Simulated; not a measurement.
A set of 12 reactions (ligand exchange), with CCSD(T)/CBS values in kJ/mol:

```tsv
reaction	ΔE
`BN=CF` + `OCO` → `BOCO` + `N=CF`	-29.4
`[CH3][In]([SH])[SiH2]O` + `O[SiH](O)O` → `O[SiH2]O[SiH](O)O` + `[CH3][InH][SH]`	-109.3
`[SiH3]C1([SiH3])[SiH2]S1` + `C=C(S)Cl` → `C=C(Cl)S[SiH3]` + `[SiH3]C1[SiH2]S1`	-34.7
`B[SiH2][CH2][GeH3]` + `N[SiH3]` → `B[SiH2]N[SiH3]` + `[CH3][GeH3]`	-52.3
`F[Si](F)(F)[AlH2]` + `O[SiH](O)[SiH3]` → `O[SiH]([SiH3])[O][AlH2]` + `F[SiH](F)F`	-175.1
`BOCCO` + `[SiH3][SiH2]N[SiH2]Cl` → `BN([SiH2][SiH3])[SiH2]Cl` + `OCCO`	17.5
`BB(C)Cl` + `[NH2][Al]([F])[SH]` → `B[NH][Al]([F])[SH]` + `CBCl`	-137.5
`CBN[SiH3]` + `OCO` → `CBOCO` + `N[SiH3]`	-6.3
`CB[Te][AlH2]` + `N[SiH2]S` → `N[SiH2][S][AlH2]` + `CB[TeH]`	-22.2
`[SiH3]C1=CC1Cl` + `S[SiH2]Cl` → `[SiH3]S[SiH2]Cl` + `ClC1C=C1`	-39.2
`C=C([SiH3])OC` + H₂Se → `[SiH3][SeH]` + `C=COC`	-66.8
`[BH2][GeH]([CH3])[F]` + `CC(O)[SiH3]` → `BOC(C)[SiH3]` + `[CH3][GeH2][F]`	-163.3
```

Calculated with an electronic-structure code (gas phase, PBE0-D4/def2-TZVP geometries, no zero-point term in ΔE). CBS: MP2 limit from def2 TZ/QZ plus the TZ coupled-cluster correction, frozen cores. This one scheme is used for every species. DFT in def2-TZVPP. B3LYP here is the variant with VWN-RPA as its local correlation; programs differ in this. Elements past krypton have def2 core potentials. For Ge, In, Se, Te outer-core shells are correlated without core-valence functions, which leaves a few kJ/mol of doubt a bond. Scalar relativity is left out up to krypton. One conformer a species, not always the lowest. Close contacts that the SMILES don't draw, and that count in the energies: H···Al 2.02 Å in `B[NH][Al]([F])[SH]`.

Question: Give the mean, mean absolute and largest difference (level minus CCSD(T)/CBS, kJ/mol) for: PBE-D4, r2SCAN-D4, PBE0-D4, B3LYP-D4, ωB97X-V, ωB97M-V, PBE, B3LYP, MP2/def2-TZVPP, CCSD/def2-TZVPP, CCSD(T)/def2-TZVPP, HF/def2-QZVPP, MP2/def2-QZVPP, HF/CBS(def2). (Estimate.)

Answer: the program gave:
```
             level  mean  mean absolute  largest
            PBE-D4   5.9            7.1     29.0
         r2SCAN-D4   0.0            3.2     11.6
           PBE0-D4   3.4            5.0     19.1
          B3LYP-D4   0.8            3.9      9.7
           ωB97X-V   0.2            2.6      7.5
           ωB97M-V  -1.3            2.3     -5.8
               PBE   6.2            8.1     30.3
             B3LYP   1.3            5.8     10.7
    MP2/def2-TZVPP  -2.3            3.0    -12.4
   CCSD/def2-TZVPP  -0.8            2.4     -5.5
CCSD(T)/def2-TZVPP  -0.7            2.2      4.2
     HF/def2-QZVPP  -5.3           11.8    -27.0
    MP2/def2-QZVPP  -2.1            2.9    -11.9
      HF/CBS(def2)  -5.4           11.9    -27.3
```

The largest T1 diagnostic in the set is 0.015, for `BN=CF` (customary mark 0.02).

CCSD(T)/CBS is a level of theory with its own doubt, and the functionals carry their triple-zeta basis error, so these figures describe this set and don't rank the functionals.

Wall-clock times of runs on species here (3 to 15 atoms): PBE-D4/def2-TZVPP single point (46 runs), 0.65 to 16 s each on 2 to 4 threads, plus one NVIDIA H100 GPU for 3 of the runs; B3LYP-D4/def2-TZVPP single point (46 runs), 0.81 to 14 s each on 2 to 4 threads, plus one NVIDIA H100 GPU for 3 of the runs; wB97X-V/def2-TZVPP single point (46 runs), 1.3 to 15 s each on 2 to 4 threads, plus one NVIDIA H100 GPU for 3 of the runs; MP2/def2-QZVPP single point (40 runs), 6 to 55 s each on 2 to 4 threads, plus one NVIDIA H100 GPU for 3 of the runs; CCSD(T)/def2-QZVPP single point (6 runs), 3.1 s to 5.7 min each on 2 to 4 threads, plus one NVIDIA H100 GPU for 3 of the runs; PBE0-D4/def2-TZVP vibrational analysis (32 runs), 4.5 s to 6.3 min each on 2 to 4 threads, plus one NVIDIA H100 GPU for one of the runs. They ran on various AMD EPYC, Arm Neoverse and Intel Xeon processors (where recorded). Some hosts and some GPUs were shared, and the program was a development build.
